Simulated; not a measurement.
Th10+, configuration [Hg] (the NIST ground configuration).

Calculated with a radial shooting solver on a logarithmic mesh with Libxc functionals: Dirac Kohn-Sham, BLYP, spin-unpolarised, spherical densities, finite nucleus; Fermi nuclear charge, rms radius 5.7848 fm.

Energy parts (Ry):
| part | energy |
|---|---|
| total | -53000.7674 |
| kinetic | 64100.4073 |
| electron-nucleus | -135247.2514 |
| Hartree | 19058.6033 |
| exchange-correlation | -912.5267 |

Orbitals (lengths in bohr, moments of r in powers of bohr; r(90%) holds 90 % of the orbital's charge):
orbital,occ.,eigenvalue (Ry),r(90%),<1/r>,small-component weight
1s1/2,2,-8070.636,0.0261,117.8,1.21e-01
2s1/2,2,-1502.970,0.0924,29.66,2.84e-02
2p1/2,2,-1449.989,0.0801,29.64,2.85e-02
2p3/2,4,-1197.620,0.0933,22.22,2.43e-02
3s1/2,2,-383.7913,0.224,10.82,9.71e-03
3p1/2,2,-359.4096,0.216,10.73,9.67e-03
3p3/2,4,-301.6082,0.241,8.776,8.44e-03
3d3/2,4,-262.1565,0.216,8.680,8.33e-03
3d5/2,6,-250.2908,0.223,8.276,8.02e-03
4s1/2,2,-103.5761,0.475,4.633,3.49e-03
4p1/2,2,-92.60925,0.479,4.526,3.39e-03
4p3/2,4,-77.69998,0.529,3.852,2.92e-03
4d3/2,4,-59.99808,0.540,3.670,2.71e-03
4d5/2,6,-57.23808,0.555,3.528,2.59e-03
4f5/2,6,-34.01758,0.571,3.252,2.25e-03
4f7/2,8,-33.31296,0.579,3.199,2.20e-03
5s1/2,2,-30.06514,0.982,2.044,1.10e-03
5p1/2,2,-25.86079,1.03,1.936,1.01e-03
5p3/2,4,-22.39280,1.14,1.692,8.57e-04
5d3/2,4,-16.15882,1.29,1.482,6.83e-04
5d5/2,6,-15.63208,1.33,1.433,6.51e-04
6s1/2,2,-11.83873,1.96,0.9552,3.38e-04

The highest occupied level is 6s1/2 at -161.07 eV. The electron density at the nucleus is 5.219e+06 e/bohr^3. For comparison, the ionisation energy in NIST's Atomic Spectra Database is 165 eV (theoretical). In exact Kohn-Sham theory the highest level is minus the ionisation energy, but local and semilocal functionals leave it too shallow, through self-interaction and a potential that decays too fast; potentials with the right tail come closer. Summed over all electrons, <r^2> = 24.32 bohr^2, which gives a Langevin (diamagnetic) susceptibility term of -19.3 x 10^-6 cm^3/mol.

Timing: the run behind this took 0.17 s of wall time on one thread (processor not recorded).
